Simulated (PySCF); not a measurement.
PySCF was given this input:
```python
from pyscf import gto, scf, dft

mol = gto.M(
    atom='''
C    -1.744159   -0.096155   -0.201132
C    -0.281194   -0.450778   -0.447463
C     0.663040    0.420694    0.299602
O     1.828045    0.325394    0.525531
H    -2.390700   -0.738330   -0.794146
H    -1.995757   -0.227753    0.848050
H    -1.936698    0.937898   -0.474353
H    -0.089752   -1.497326   -0.182804
H    -0.037581   -0.320209   -1.507030
''',
    basis='aug-cc-pvdz',
    charge=0,
    spin=1,
    verbose=4,
)

mf = dft.UKS(mol)
mf.xc = 'pbe'
mf = mf.density_fit(auxbasis='def2-universal-jkfit')
mf.kernel()
```

Give the <S^2> at the level PySCF with DF-PBE/aug-cc-pVDZ.

0.752

Estimate the HOMO energy that DF-PBE/aug-cc-pVDZ returns for this input.

-4.16 eV

What nuclear repulsion energy does DF-PBE/aug-cc-pVDZ give?

108.1866 Eh

What Mulliken (on the basis functions themselves) charges in atom order does DF-PBE/aug-cc-pVDZ give?

C1 0.73, C2 0.70, C3 -0.01, O4 -0.34, H5 -0.22, H6 -0.21, H7 -0.21, H8 -0.26, H9 -0.18

The negative hydrogens and strongly positive C1 and C2 are an artefact of Mulliken's partition with diffuse basis functions, not the real polarity of the C–H bonds.

These values belong to the state on which the SCF converged, which isn't shown to be the lowest.
